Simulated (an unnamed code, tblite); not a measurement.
Species of one formula, C2H8Mg2O2 (singlet), each relaxed with r2SCAN-D4/def2-SVP in the unnamed code.

The xTB rows come from tblite. Correlated methods freeze 6 core orbitals; core or outer-core shells of Mg are correlated, in sets that lack core-valence functions.

Other spin states weren't relaxed.

A: (HMg-mu-OMe)2 (C2H8Mg2O2)

B: (MeMg-mu-OH)2 (C₂H₈Mg₂O₂)

Q: Estimate which lies lowest at each level, and how far above it the others are (eV).

A: 
```tsv
level	A	B
GFN1-xTB	0.00	1.08
GFN2-xTB	0.00	1.56
HF/STO-3G	1.39	0.00
HF/def2-SVP	1.20	0.00
HF/def2-TZVP	1.41	0.00
PBE-D4/def2-SVP	1.52	0.00
PBE-D4/def2-TZVP	1.77	0.00
r2SCAN-D4/def2-TZVP	1.82	0.00
PBE0-D4/def2-SVP	1.51	0.00
PBE0-D4/def2-TZVP	1.75	0.00
CAM-B3LYP-D4/def2-TZVP	1.63	0.00
ωB97X-V/def2-TZVP	1.63	0.00
ωB97M-V/def2-TZVP	1.77	0.00
MP2/def2-SVP	1.73	0.00
MP2/def2-TZVP	2.03	0.00
CCSD/def2-SVP	1.49	0.00
CCSD(T)/def2-SVP	1.50	0.00
```
Point groups (tolerance 0.1 Å): A not assigned, B not assigned. From def2-SVP to def2-TZVP the PBE0 values move by up to 0.23 eV, so results in the small set are rough.

Timing: 26 timed runs behind this (inputs of 14 atoms) took up to 11 s of wall time each (median 2.2 s), on 1 to 4 threads of Intel Xeon 6975P-C. The hosts were shared, and the unnamed code was a development build.
